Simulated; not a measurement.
The cluster Ge2C4, relaxed as a singlet with RKS r2SCAN-D4/def2-SVP, starting from the GFN1-xTB geometry. Force threshold 0.02 eV/Å.

The restricted singlet is unstable towards broken spin symmetry in Hartree–Fock (as tested in another run); at r2SCAN-D4/def2-SVP this wasn't settled. Another isomer (singlet) lies 0.47 eV lower at PBE0-D4/def2-TZVP; other spin states weren't run for this one.

Start:

```xyz
6

Ge    1.807   -0.439   -0.241
Ge    0.671    1.476   -0.964
C    -0.623   -0.944    0.668
C    -1.096    1.232   -0.370
C     0.518   -1.477    0.652
C    -1.278    0.153    0.255
```

```json
{"step": "1", "energy (eV)": "-117157.1868", "largest force component (eV/Å)": "1.874", "SCF passes": "21"}
{"step": "2", "energy (eV)": "-117157.4686", "largest force component (eV/Å)": "0.625", "SCF passes": "25"}
{"step": "3", "energy (eV)": "-117157.5612", "largest force component (eV/Å)": "0.249", "SCF passes": "22"}
{"step": "4", "energy (eV)": "-117157.5766", "largest force component (eV/Å)": "0.071", "SCF passes": "24"}
{"step": "5", "energy (eV)": "-117157.5777", "largest force component (eV/Å)": "0.047", "SCF passes": "24"}
{"step": "6", "energy (eV)": "-117157.5782", "largest force component (eV/Å)": "0.095", "SCF passes": "24"}
{"step": "7", "energy (eV)": "-117157.6000", "largest force component (eV/Å)": "0.439", "SCF passes": "31"}
{"step": "8", "energy (eV)": "-117157.6174", "largest force component (eV/Å)": "0.724", "SCF passes": "30"}
{"step": "9 (rejected)", "energy (eV)": "-117157.6148", "largest force component (eV/Å)": "1.036", "SCF passes": "32"}
{"step": "10", "energy (eV)": "-117157.6574", "largest force component (eV/Å)": "0.290", "SCF passes": "24"}
{"step": "11", "energy (eV)": "-117157.6643", "largest force component (eV/Å)": "0.264", "SCF passes": "24"}
{"step": "12", "energy (eV)": "-117157.6654", "largest force component (eV/Å)": "0.039", "SCF passes": "25"}
{"step": "13", "energy (eV)": "-117157.6655", "largest force component (eV/Å)": "0.015", "SCF passes": "27"}
```

Force components are those of the run's own axes.

End:

```xyz
6

Ge    1.399   -0.342   -0.186
Ge    0.685    1.888   -1.189
C    -0.561   -1.027    0.696
C    -0.868    1.139   -0.381
C     0.521   -1.736    0.792
C    -1.177    0.079    0.268
```

Bonds formed: Ge1–C3 (atoms count from 1).

No frequencies were taken in this run, so the end may be a saddle point.

Run time 26 s (4 threads of Arm Neoverse V2 on a shared host).
